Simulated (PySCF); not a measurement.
## How methods differ on the ionisation energy of Cm⁵²⁺

Cm⁵²⁺ [Kr] 4d8 (3F) → Cm⁵³⁺ [Kr] 4d7 (4F), as a difference of total energies. Computed with PySCF 2.14 in an uncontracted even-tempered set (18 s from 7.2 bohr⁻², ratio 2.5; 14 p from 9.3 bohr⁻², ratio 2.5; 8 d from 9.3 bohr⁻², ratio 2.5; 4 f from 44 bohr⁻², ratio 2.7; 3 g from 65 bohr⁻², ratio 2.7), with scalar relativity by spin-free X2C-1e. Correlated levels: outer shells: [Ar] 3d10 frozen; virtual orbitals above 40 to 60 times the deepest correlated orbital energy dropped. The calculations carry no spin-orbit coupling.

```json
{"method": "UHF", "ionisation energy (eV)": "3152.9"}
{"method": "LDA", "ionisation energy (eV)": "3154.9"}
{"method": "PBE", "ionisation energy (eV)": "3154.9"}
{"method": "PBE0", "ionisation energy (eV)": "3155.0"}
{"method": "r2SCAN", "ionisation energy (eV)": "3155.5"}
{"method": "MP2 (outer shells)", "ionisation energy (eV)": "3153.3"}
{"method": "SCS-MP2 (outer shells)", "ionisation energy (eV)": "3153.3"}
```

Spin-orbit coupling is strong in these open shells (close to jj coupling). The scalar numbers leave it out and a first-order estimate fails, so it can dominate the gap to the real levels.

Breit and QED terms and the two-electron picture change are absent.

For comparison: 3125 ± 4 eV (theoretical estimate listed by NIST; NIST Atomic Spectra Database, ionization energies).
